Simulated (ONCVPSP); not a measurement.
**Ge: excitation energies, all-electron against ONCV**

- Element: germanium (Ge)
- Generator: ONCVPSP 4.0.1
- Type: optimised norm-conserving Vanderbilt (ONCV)
- Functional: BLYP
- Relativity: non-relativistic
- Frozen core: [Ar]
- Valence charge: 14
- Reference configuration: 3d10 4s2 4p2
- Partial waves: 4s: rc 1.70 bohr, ncon 3, nbas 7, qcut 4.4 1/bohr, 2 projectors, debl 1.1 Ha; 4p: rc 2.20 bohr, ncon 4, nbas 7, qcut 3.1 1/bohr, 1 projector; 3d: rc 0.75 bohr, ncon 3, nbas 8, qcut 16.9 1/bohr, 2 projectors, debl 2 Ha
- Local potential: polynomial inside 0.65 bohr (lpopt 5, dvloc0 3 Ha)
- Core correction: none

Energies are relative to the spin-unpolarised reference configuration 3d10 4s2 4p2; without spin polarisation the order of configurations can differ from experiment. Not all tests gave a result: 1 of 4 tests not solved or not reliable.

```
valence configuration  charge  ΔE all-electron (eV)  error AE − PS (meV)
         3d10 4s2 4p1      +1                 7.390                 +0.6
         3d10 4s2 4p0      +2                22.849                 +3.2
         3d10 4s1 4p0      +3                57.248                  +31
```

Note: ghosts flagged at negative energy: s at -292.9 eV, p at -58.5 eV; no localised positive-energy state flagged. A true bound ghost makes a file unfit for plane-wave use.

Time and hardware: the ONCVPSP run behind this took 2.5 s of wall time on one thread (processor not recorded).
